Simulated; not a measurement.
Consider the ligand exchange at the Sb–C bond: `[CH3][SbH][CH2]N` + ethanol → `CC[O][SbH][CH3]` + CH₃NH₂.

Program: an electronic-structure code. Geometries: PBE0-D4/def2-TZVP. ΔE: electronic, gas phase. CBS: MP2 limit from def2 TZ/QZ plus the TZ coupled-cluster correction, frozen cores. Functionals use def2-TZVPP. B3LYP here is the variant with VWN-RPA as its local correlation; programs differ in this. Elements past krypton have def2 core potentials. For Sb outer-core shells are correlated without core-valence functions, which leaves a few kJ/mol of doubt a bond. Each species was taken in one conformer, which may not be the lowest.

`[CH3][SbH][CH2]N`:

Z-matrix (Å, degrees):
```
C
Sb 1 2.159
H 1 1.090 2 109.3
H 1 1.091 2 109.1 3 -118.7
H 1 1.090 2 110.9 3 120.2
C 2 2.207 1 94.9 3 -164.3
H 2 1.717 1 93.6 3 -72.0
N 6 1.442 2 118.9 1 42.8
H 6 1.092 2 105.5 1 166.2
H 6 1.092 2 106.1 1 -80.9
H 8 1.012 6 111.3 2 56.3
H 8 1.011 6 111.6 2 -63.5
```

`CCO`:

Z-matrix (Å, degrees):
```
C
C 1 1.513
H 1 1.092 2 110.6
H 1 1.093 2 110.8 3 120.4
H 1 1.095 2 111.1 3 -120.1
O 2 1.413 1 112.9 3 56.8
H 2 1.099 1 110.2 3 -178.8
H 2 1.093 1 110.3 3 -60.9
H 6 0.961 2 108.2 1 58.8
```

`CC[O][SbH][CH3]`:

```xyz
14

C    -0.589    0.746    1.595
C    -0.002   -0.600    1.228
O    -0.814   -1.273    0.291
Sb   -0.268   -1.528   -1.576
C     0.289    0.506   -2.027
H    -0.629    1.407    0.727
H     0.012    1.230    2.370
H    -1.606    0.623    1.974
H     0.064   -1.232    2.123
H     1.025   -0.475    0.857
H     1.365   -1.951   -1.213
H     0.841    0.513   -2.969
H     0.922    0.920   -1.242
H    -0.610    1.112   -2.137
```

CH₃NH₂:

Cartesian coordinates in Å:
```
C 0.039 -0.468 -0.320
N -0.244 0.538 0.689
H 0.671 -0.132 -1.155
H -0.900 -0.835 -0.740
H 0.533 -1.322 0.149
H -0.713 1.335 0.277
H 0.614 0.884 1.099
```

| level | ΔE (kcal/mol) |
| --- | --- |
| r2SCAN-D4 | -8.0 |
| PBE0 | -6.4 |
| B3LYP | -8.7 |
| HF/def2-TZVPP | -11.0 |

**Question.** What does CCSD(T)/CBS give? (Estimate.)

**Answer.** Computed: -8.5 kcal/mol. The listed levels differ from it by 0.5, 2.1, -0.2, -2.5 kcal/mol.

Largest T1 diagnostic among the species: 0.013.

In def2-TZVPP, CCSD(T) changes the Hartree–Fock value by +3.2 kcal/mol (the triples alone add +0.3 kcal/mol) and MP2 changes it by +3.6 kcal/mol.

CCSD(T)/CBS has its own doubt, a few kJ/mol and more with outer-core shells, so smaller differences from it don't rank the levels.

Wall times of runs on species here (7 to 14 atoms): PBE0-D4/def2-TZVPP single point (4 runs), 1.1 to 3.3 s each on 2 to 4 threads, plus one NVIDIA H100 GPU for one of the runs; r2SCAN-D4/def2-TZVPP single point (4 runs), 2.1 to 6 s each on 2 to 4 threads, plus one NVIDIA H100 GPU for one of the runs; PBE0-D4/def2-TZVP relaxation (4 runs), 4.4 to 39 s each on 2 to 4 threads, plus one NVIDIA H100 GPU for one of the runs; CCSD(T)/def2-TZVPP single point (4 runs), 7 s to 4.7 min each on 2 to 4 threads, plus one NVIDIA H100 GPU for one of the runs; PBE0-D4/def2-TZVP vibrational analysis (2 runs), 25 to 63 s each on 2 threads. They ran on AMD EPYC 7R13 or Arm Neoverse V1 (where recorded). Some hosts and some GPUs were shared, and the program was a development build.
